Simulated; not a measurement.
Er V, 64 electrons, occupied as [Kr] 4d10 4f10 5s2 5p5.5 6p0.5 (fractional occupations, a model configuration). Calculated with a radial shooting solver on a logarithmic mesh with Libxc functionals: scalar-relativistic Kohn-Sham, r2SCAN, spin-polarised, spherical densities, finite nucleus; open shells are filled with parallel spins first (spin-orbit coupling, left out, can overturn this in heavy ions); meta-GGA in the generalised Kohn-Sham scheme; Fermi nuclear charge, rms radius 5.2516 fm.

Local quantities along the radius. ELF = 1/(1 + alpha^2) is the electron localisation function; alpha = (tau - tau_W)/tau_unif compares the Pauli kinetic energy density with that of the uniform gas (summed over spins); -r V(r) is the screened charge that the Kohn-Sham potential of spin up presents (atomic units); s = |grad rho|/(2 (3 pi^2)^(1/3) rho^(4/3)) is the reduced gradient. tau is taken from the large components.

r (bohr)	ELF	alpha	-r V(r)	s
0.001821	0.999	0.02690	67.33	0.6629
0.002119	0.999	0.02845	67.21	0.6320
0.002467	0.999	0.03046	67.08	0.6073
0.002872	0.999	0.03307	66.91	0.5882
0.003317	0.999	0.03627	66.74	0.5751
0.003862	0.998	0.04067	66.52	0.5663
0.004496	0.998	0.04652	66.28	0.5625
0.005234	0.997	0.05442	65.99	0.5638
0.006093	0.996	0.06529	65.66	0.5701
0.007093	0.994	0.08058	65.28	0.5817
0.008192	0.990	0.1013	64.87	0.5977
0.009537	0.983	0.1333	64.38	0.6198
0.0111	0.968	0.1822	63.83	0.6467
0.01292	0.937	0.2582	63.20	0.6768
0.01505	0.875	0.3780	62.49	0.7056
0.01752	0.759	0.5635	61.65	0.7239
0.02039	0.592	0.8306	60.67	0.7158
0.02355	0.438	1.133	59.64	0.6660
0.02742	0.343	1.385	58.51	0.5611
0.03192	0.336	1.406	57.30	0.4289
0.03716	0.415	1.188	55.88	0.3232
0.04326	0.551	0.9024	54.41	0.2805
0.05036	0.676	0.6921	52.76	0.2968
0.05816	0.738	0.5963	51.03	0.3468
0.0677	0.730	0.6076	49.03	0.4156
0.07882	0.637	0.7556	46.88	0.4761
0.09176	0.471	1.059	44.52	0.4861
0.1068	0.350	1.363	42.08	0.4022
0.1244	0.370	1.305	39.52	0.2696
0.1436	0.511	0.9774	37.20	0.2122
0.1672	0.672	0.6985	34.58	0.2543
0.1946	0.737	0.5970	31.83	0.3611
0.2266	0.674	0.6947	29.03	0.4937
0.2638	0.444	1.120	26.13	0.5799
0.3071	0.247	1.747	23.42	0.4582
0.3546	0.299	1.530	20.91	0.2179
0.4129	0.548	0.9090	18.52	0.1617
0.4806	0.703	0.6503	16.11	0.2579
0.5595	0.708	0.6425	13.81	0.3925
0.6514	0.604	0.8105	11.78	0.5238
0.7583	0.435	1.139	10.05	0.6078
0.8828	0.335	1.410	8.685	0.5914
1.02	0.375	1.292	7.707	0.5384
1.187	0.512	0.9753	6.885	0.5708
1.382	0.612	0.7963	6.228	0.7299
1.609	0.593	0.8291	5.673	1.017
1.873	0.406	1.210	5.032	1.461
2.18	0.124	2.656	4.750	2.022
2.518	0.035	5.235	4.685	2.244
2.931	0.049	4.408	4.630	1.867
3.412	0.146	2.423	4.672	1.946
3.972	0.184	2.104	4.522	2.889
4.625	0.107	2.893	4.246	4.846
5.384	0.032	5.511	4.203	8.816
6.218	0.006	13.29	4.143	17.07
7.238	0.000	45.29	4.072	38.79

On this mesh the ELF has minima near r = 0.032, 0.11, 0.31, 0.88, 2.5 bohr, which separate the shells, and maxima near 0.058 (0.74), 0.19 (0.74), 0.56 (0.71), 1.4 (0.61), 4.0 (0.18).

Self-consistent cycle (total energy in hartree, residual of the potential): 1: -13057.34354, 2e+01; 2: -13076.75199, 8e+00; 3: -13081.98543, 1e+00; 4: -13082.01113, 2e+00; 5: -13082.39176, 5e-02; 6: -13082.40242, 2e-03; 7: -13082.40268, 4e-03; 8: -13082.40267, 1e-03; 9: -13082.40267, 1e-04; 10: -13082.40267, 4e-06.

Time and hardware: the calculation behind this needed 0.29 s of wall time on one thread (processor not recorded).
